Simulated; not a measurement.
trans-RuMe2(dmpm)2 (C12H34P4Ru). Charge 0, multiplicity 1. Geometry PBE-D4/def2-SVP, basis def2-TZVP.

Cartesian coordinates in Å:
```
C -0.1315 -2.1201 -0.4397
C 0.2458 2.2438 0.3421
C -2.9893 1.8772 -1.1241
C -3.4059 -0.9321 -0.8265
C -1.3764 0.0670 -2.7687
C 0.8408 1.9764 -3.0044
C 1.4166 -0.8161 -3.2746
C 3.0723 0.9933 1.7583
C 3.3247 -1.5273 0.4471
C 1.2473 -1.1649 2.5461
C -0.5802 0.8955 3.5325
C -1.6923 -1.6186 2.7978
P -2.0313 0.2944 -1.0193
P 0.4083 0.3454 -2.2438
P 2.0211 -0.3511 1.0394
P -0.4330 -0.3932 2.2077
Ru 0.0095 0.0783 0.0031
H 0.8594 -2.5858 -0.6504
H -0.7485 -2.3727 -1.3350
H -0.5725 -2.7364 0.3782
H 1.2326 2.6182 -0.0171
H 0.1803 2.5500 1.4104
H -0.5145 2.8707 -0.1765
H -3.4178 2.1079 -0.1283
H -2.2994 2.7008 -1.3907
H -3.8058 1.8177 -1.8725
H -2.9748 -1.9513 -0.8386
H -3.8871 -0.7712 0.1595
H -4.1725 -0.8367 -1.6223
H -1.7891 0.7260 -3.5629
H -1.5067 -0.9911 -3.0779
H 0.2038 2.7612 -2.5536
H 0.7116 1.9707 -4.1060
H 1.8938 2.2208 -2.7591
H 2.4907 -0.6399 -3.0623
H 1.2351 -0.6821 -4.3604
H 1.1718 -1.8539 -2.9777
H 3.5954 1.5201 0.9352
H 2.4205 1.7322 2.2619
H 3.8205 0.5983 2.4755
H 2.8362 -2.4453 0.0673
H 3.8762 -1.0556 -0.3914
H 4.0432 -1.7918 1.2493
H 1.7179 -1.0015 3.5407
H 1.1759 -2.2556 2.3505
H 0.2296 1.6399 3.4109
H -0.5262 0.4506 4.5471
H -1.5447 1.4287 3.4147
H -2.6977 -1.1571 2.7203
H -1.5167 -1.9259 3.8487
H -1.6672 -2.5079 2.1393
```

```
run  HOMO (eV)  LUMO (eV)
  A      -4.69       0.59
  B      -3.47      -0.19
  C      -4.29       0.22
  D      -3.60       0.15
```

In the def2 sets Ru takes a core potential; there is no spin–orbit coupling. HSE06 is defined as in plane-wave codes, on full-range PBE exchange. Single mean-field runs in def2-TZVP are fitted with def2-universal-jkfit. Another isomer (singlet) lies 2.00 eV lower at PBE0-D4/def2-TZVP; other spin states weren't run for this one.

Task: The runs used HSE06, PBE, PBE0, r2SCAN. Estimate which is which.

Result: A PBE0 (25 % exact exchange); B PBE (0 % exact exchange); C HSE06 (range-separated); D r2SCAN (0 % exact exchange). Exact exchange lowers occupied and raises empty levels; among semilocal functionals meta-GGAs tend to open the gap a little, and such runs are hard to tell apart. The gap grows from 3.28 eV (PBE) to 5.28 eV (PBE0).

Time and hardware: 4 timed runs behind this (inputs of 51 atoms) took 7 to 8 s of wall time each, on one NVIDIA H100 GPU, with 4 threads of AMD EPYC 7R13. For example: PBE-D4/def2-TZVP single point, 7 s; PBE0-D4/def2-TZVP single point, 8 s. Launch command: `dft run in.yaml --threads 4 --pin off --events-out ev --progress --plain --max-ram 66560MiB --backend cuda --devices 0, --max-vram 37GiB`. Each time covers all that its run computed. The hosts and some GPUs were shared, so the times are rough. The program was a development build.
